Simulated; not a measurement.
`N[CH2][SnH3]` + ethylene → `C=C[CH2][SnH3]` + NH₃  (formal exchange of groups at a C–N bond)

Calculated with an electronic-structure code (gas phase, PBE0-D4/def2-TZVP geometries, no zero-point term in ΔE). CCSD(T)/CBS adds triple-zeta CCSD(T) − MP2 to the extrapolated MP2 energy (def2 sets, frozen cores). This one scheme is used for every species. DFT in def2-TZVPP. Elements past krypton have def2 core potentials. For Sn outer-core shells are correlated without core-valence functions, which leaves a few kJ/mol of doubt a bond. Each species was taken in one conformer, which may not be the lowest.

(1) Is it downhill or uphill in electronic energy at CCSD(T)/CBS, and by how much? (Estimate.)

(2) What do these levels give: B2PLYP, revPBE, PBE0, r2SCAN0, BHLYP, HF/def2-QZVPP? (Estimate.)

Largest T1 diagnostic among the species: 0.012.

Answers

(1) The calculation gave: Downhill: ΔE = -68.1 kJ/mol.

(2) The calculation gave: B2PLYP -64.5, revPBE -62.6, PBE0 -65.2, r2SCAN0 -68.2, BHLYP -60.5, HF/def2-QZVPP -56.2 kJ/mol.

At CCSD(T), def2-SVP lies +10.3 kJ/mol from the extrapolated value and def2-TZVPP +1.6 kJ/mol. In def2-TZVPP, CCSD(T) changes the Hartree–Fock value by −10.3 kJ/mol (the triples alone add −1.9 kJ/mol) and MP2 changes it by −17.7 kJ/mol. The D4 term adds −4.9 kJ/mol with B3LYP and −2.9 kJ/mol with PBE0; it sums over pairs of atoms, weighted by their polarisabilities, and B3LYP, whose exchange is more repulsive, gets the larger term.

B3LYP here is the variant with VWN-RPA as its local correlation; programs differ in this.

Wall times of runs on species here (4 to 12 atoms): PBE0-D4/def2-TZVPP single point (4 runs), 0.46 to 2.7 s each; PBE0-D4/def2-TZVP relaxation (4 runs), 2.4 to 22 s each; MP2/def2-QZVPP single point (2 runs), 17 to 18 s each; PBE0-D4/def2-TZVP vibrational analysis (4 runs), 7.5 s to 13 min each. They ran on 2 to 4 threads of AMD EPYC 7R13 or Arm Neoverse V2 (where recorded). Some hosts were shared with other jobs. The program was a development build.
